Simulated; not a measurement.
Vertical singlet–triplet gap (eV) of eight silicon and germanium compounds: PBE beside CAM-B3LYP, computed with an electronic-structure code for isolated molecules in the bases named; differences from unrounded values. The eight are the first of their class met in an unordered collection, after screening for sound electronic states; none was chosen by its value. Functionals give these values as differences of separate SCF runs (ΔSCF), EOM-CCSD as a root; each molecule has one DFT geometry for both levels.

```json
[
 {"molecule": "FH5OSi3, SMILES F[SiH]1[SiH2]O[SiH2]1", "basis": "def2-TZVPD", "CAM-B3LYP": "4.22", "PBE": "3.74", "difference": "-0.48"},
 {"molecule": "CH7ClO2Si2, SMILES OC[SiH2]O[SiH2]Cl", "basis": "def2-SVPD", "CAM-B3LYP": "6.46", "PBE": "5.53", "difference": "-0.93"},
 {"molecule": "CH6BClSi, SMILES [SiH3]B(Cl)C", "basis": "def2-SVPD", "CAM-B3LYP": "3.98", "PBE": "3.55", "difference": "-0.43"},
 {"molecule": "C2H13NSi3, SMILES C[Si@H](C[SiH3])[SiH2]N", "basis": "def2-SVPD", "CAM-B3LYP": "5.69", "PBE": "4.85", "difference": "-0.84"},
 {"molecule": "C2H6F2Si, SMILES C[C@@H](F)[SiH2]F", "basis": "def2-SVPD", "CAM-B3LYP": "7.16", "PBE": "6.27", "difference": "-0.89"},
 {"molecule": "GeF3Br, SMILES [F][Ge]([F])([Br])[F]", "basis": "def2-SVPD", "CAM-B3LYP": "5.68", "PBE": "5.42", "difference": "-0.26"},
 {"molecule": "Si(F)2(OH)(SiH3) (F2H4OSi2), SMILES O[Si](F)(F)[SiH3]", "basis": "def2-SVPD", "CAM-B3LYP": "7.02", "PBE": "6.47", "difference": "-0.55"},
 {"molecule": "C2H4F2Si, SMILES C=C(F)[SiH2]F", "basis": "def2-TZVPD", "CAM-B3LYP": "4.10", "PBE": "4.15", "difference": "0.05"}
]
```

PBE lies below CAM-B3LYP in 7 and above it in 1 of the eight; the mean signed difference is -0.54 and the largest -0.93 eV.
